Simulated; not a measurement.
Z-matrix (Å, degrees):
```
Ge
Al 1 2.471
H 1 1.540 2 109.9
H 1 1.539 2 112.8 3 120.4
H 1 1.540 2 110.8 3 -118.5
C 2 1.959 1 142.3 3 -116.6
Si 2 2.335 1 165.5 3 57.8
H 6 1.097 2 110.3 1 -74.1
H 6 1.089 2 128.1 1 62.8
H 7 1.488 2 130.2 1 87.4
H 7 1.489 2 118.5 1 -77.1
```

The species carries charge 0 and has multiplicity 1.

Q: List the PBE/def2-TZVPP orbital energies in eV (the Gaussian-basis code of the program). (Best estimate.)

A: The calculation gave: Occupied: -10804.41, -1779.22, -1506.94, -1337.81, -1191.22, -1191.22, -1191.21, -268.36, -162.36, -136.98, -113.80, -113.79, -113.79, -107.19, -93.71, -93.70, -93.69, -69.31, -69.08, -69.05, -29.63, -29.62, -29.59, -29.56, -29.56, -16.68, -13.82, -12.30, -10.09, -9.70, -8.48, -8.45, -8.05, -7.88, -6.05, -5.03. Lowest empty: -2.84, -1.70, -1.00, -0.03, 0.10, 0.62, 0.72, 1.38.
